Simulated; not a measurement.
Two members of one family (Series InMe2X), computed with an electronic-structure code in the gas phase; def2 core potentials for In, no spin–orbit coupling. Binding counts from free atoms in the multiplicity of their measured ground term, without zero-point energy. A dash marks a value that wasn't run or was left out as unsound. The structures are stationary points that may keep the symmetry of their start. Remarks come from the PBE and PBE0 runs and from stability tests at other levels; not every state was tested. HOMO above LUMO (over both spins in singlets and doublets, within one spin in higher multiplets; at PBE or PBE0), or a gap under 0.15 eV within one spin, warns that the state may not be the lowest or that an electron is smeared out.

First: InMe2Ph (singlet, charge 0, PBE-D4/def2-SVP geometry).

```xyz
20

In    0.602    1.128    1.026
C     1.015    3.129    0.244
H     0.882    3.168   -0.854
H     2.050    3.434    0.495
H     0.322    3.859    0.712
C     0.953    0.554    3.109
H     0.558   -0.458    3.320
H     0.470    1.279    3.794
H     2.042    0.562    3.318
C    -0.199   -0.372   -0.339
C    -0.529   -1.669    0.116
C    -1.046   -2.638   -0.761
C    -1.241   -2.325   -2.116
C    -0.919   -1.041   -2.589
C    -0.405   -0.077   -1.706
H    -0.382   -1.937    1.175
H    -1.298   -3.643   -0.387
H    -1.644   -3.082   -2.805
H    -1.071   -0.793   -3.651
H    -0.159    0.923   -2.098
```

| level | HOMO (eV) | LUMO (eV) | gap (eV) | vertical triplet (eV) | binding per atom (eV) |
| --- | --- | --- | --- | --- | --- |
| PBE-D4/def2-SVP | -5.81 | -1.91 | 3.90 | – | 4.55 |
| PBE-D4/def2-TZVP | -5.87 | -2.00 | 3.87 | 3.76 | 4.51 |
| r2SCAN-D4/def2-TZVP | -6.09 | -1.81 | 4.28 | 3.83 | 4.41 |
| PBE0-D4/def2-SVP | -7.04 | -1.19 | 5.85 | – | 4.49 |
| PBE0-D4/def2-TZVP | -7.06 | -1.25 | 5.80 | 3.97 | 4.44 |

Second: InMe2(OiPr) (singlet, charge 0, PBE-D4/def2-SVP geometry).

```xyz
20

In   -0.551   -1.363    0.800
C    -2.328   -2.552    0.456
H    -3.015   -1.963   -0.179
H    -2.822   -2.806    1.413
H    -2.057   -3.491   -0.064
C     1.278   -1.382    1.979
H     1.314   -2.261    2.648
H     1.323   -0.454    2.582
H     2.149   -1.400    1.295
O    -0.710    0.318   -0.364
C     0.325    1.274   -0.488
C    -0.310    2.639   -0.765
C     1.300    0.867   -1.600
H     0.917    1.362    0.463
H    -0.898    2.597   -1.706
H     0.453    3.438   -0.861
H    -1.005    2.913    0.055
H     1.779   -0.107   -1.363
H     0.753    0.752   -2.559
H     2.106    1.618   -1.741
```

Estimate the same table for the second.


```csv
level,HOMO (eV),LUMO (eV),gap (eV),vertical triplet (eV),binding per atom (eV)
PBE-D4/def2-SVP,-5.29,-1.46,3.83,–,3.94
PBE-D4/def2-TZVP,-5.46,-1.57,3.89,4.30,3.92
r2SCAN-D4/def2-TZVP,-5.71,-1.32,4.38,4.35,3.86
PBE0-D4/def2-SVP,-6.73,-0.77,5.96,–,3.89
PBE0-D4/def2-TZVP,-6.86,-0.87,6.00,4.63,3.86
```

Remarks: gap within one spin near zero at PBE or PBE0 (triplet).

Wall-clock times with 20 atoms in the input: PBE-D4/def2-SVP single point (3 runs), 2 to 4.1 s each; PBE0-D4/def2-SVP single point (3 runs), 2.8 to 6 s each; PBE-D4/def2-TZVP single point (5 runs), 3.5 s to 1.7 min each; r2SCAN-D4/def2-TZVP single point (4 runs), 7 to 71 s each; PBE-D4/def2-SVP relaxation (2 runs), 14 to 44 s each; PBE0-D4/def2-TZVP single point (6 runs), 6.5 s to 7 min each. They ran on 4 threads of Arm Neoverse V2. Launch command of the longest: `dft run in.yaml --threads 4 --pin off --events-out ev --progress --plain --max-ram 6963MiB`. This isn't a like-for-like benchmark. The hosts were shared with other jobs. The program was a development build.
